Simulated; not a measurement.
All-electron atom: the nickel ion Ni2+ in [Ar] 3d8. Method: non-relativistic Kohn-Sham, r2SCAN, spin-unpolarised, spherical densities, point nucleus; meta-GGA in the generalised Kohn-Sham scheme; computed with a radial shooting solver on a logarithmic mesh with Libxc functionals.

Unscreened Slater integrals over Kohn-Sham orbitals (cm^-1).

F0(3d,3d): 213290
F2(3d,3d): 97518
F4(3d,3d): 60448
F0(3d,3p): 230970
F2(3d,3p): 108350
G1(3d,3p): 134070
G3(3d,3p): 81089
F0(3d,3s): 235210
G2(3d,3s): 101280
F0(3d,2p): 301140
F2(3d,2p): 57077
G1(3d,2p): 42360
G3(3d,2p): 24054
F0(3p,3p): 253370
F2(3p,3p): 126730
F0(3p,3s): 258320
G1(3p,3s): 171140
F0(3p,2p): 344650
F2(3p,2p): 68118
G0(3p,2p): 26150
G2(3p,2p): 27497
F0(3s,3s): 263700
F0(3s,2p): 351390
G1(3s,2p): 28419
F0(2p,2p): 925460
F2(2p,2p): 437290

Derived for the open shells (J is the average intra-shell exchange parameter used in DFT+U). 3d: Racah B = F2/49 - 5 F4/441 = 1305 cm^-1, C = 35 F4/441 = 4797 cm^-1, C/B = 3.68, F4/F2 = 0.620, J = (F2 + F4)/14 = 11280 cm^-1.

Cost: the run behind this needed 0.06 s of wall time on one thread of Arm Neoverse V2. The host was shared with other jobs.
